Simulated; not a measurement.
Question: The table gives one normalised radial function P(r) = r R(r) of Md38.875+ in [Ar] 3d9.125 4s2 4p6 4d10 4f14 5s2 5p1 (r in bohr). Calculated with a radial shooting solver on a logarithmic mesh with Libxc functionals: scalar-relativistic Kohn-Sham, PBE, spin-unpolarised, spherical densities, finite nucleus; Fermi nuclear charge, rms radius 5.89 fm (estimated from 0.836 A^(1/3) + 0.57 fm).

r               P
0.0008358   0.0001
0.00108     0.0001
0.001395    0.0002
0.001816    0.0005
0.002346    0.0009
0.00303     0.0018
0.003946    0.0035
0.005097    0.0068
0.006584    0.0132
0.008505    0.0251
0.01107     0.0482
0.01431     0.0889
0.01848     0.1597
0.02406     0.2810
0.03108     0.4622
0.04015     0.7110
0.05228     1.0071
0.06753     1.2368
0.08724     1.2406
0.1136      0.8105
0.1467     -0.0781
0.1895     -1.1721
0.2468     -1.9636
0.3188     -1.9859
0.4118     -1.3744
0.5363     -0.6182
0.6927     -0.1750
0.8948     -0.0271
1.165      -0.0018
1.505      0.0000

Which n and l does it have? It may be an empty orbital.

Answer: n = 4, l = 2: the number of nodes gives n - l - 1 = 1, the rise at small r (about r^(l+1), flatter next to the nucleus through relativity) gives l, and the extent must fit the shell. The curve is that of 4d. 4d: eigenvalue -2321.2 eV, 1 radial node at r = 0.144 bohr, <r> = 0.300 bohr, 90 % of the charge inside 0.440 bohr.

The calculation behind this took 0.11 s of wall time on one thread (processor not recorded).
